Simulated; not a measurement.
The gradient vanishes at this geometry of C3H3Al (point group Cs).

```xyz
7

Al     1.6481    -0.3582    -1.1570
C     -0.3112    -0.5930    -0.6011
C     -0.5222     0.6415    -0.0040
C      0.6776     0.2224     0.5529
H     -1.0309    -1.4168    -0.5348
H     -1.2878     1.4069     0.1112
H      0.8266     0.1150     1.6333
```
Charge 0, spin multiplicity 1.

Problem. Minimum or saddle, according to PBE/def2-TZVP, restricted?

Solution. Minimum. Modes (cm⁻¹): 328, 409, 475, 593, 683, 739, 899, 932, 1019, 1019, 1292, 1428, 3053, 3058, 3142. Another start of this set ends 140.2 kJ/mol lower at this level ([CH]1=[C]2[CH2][Al]12; Cs). The multiplicity was held at 1; other spin states were not compared, and one may lie lower.
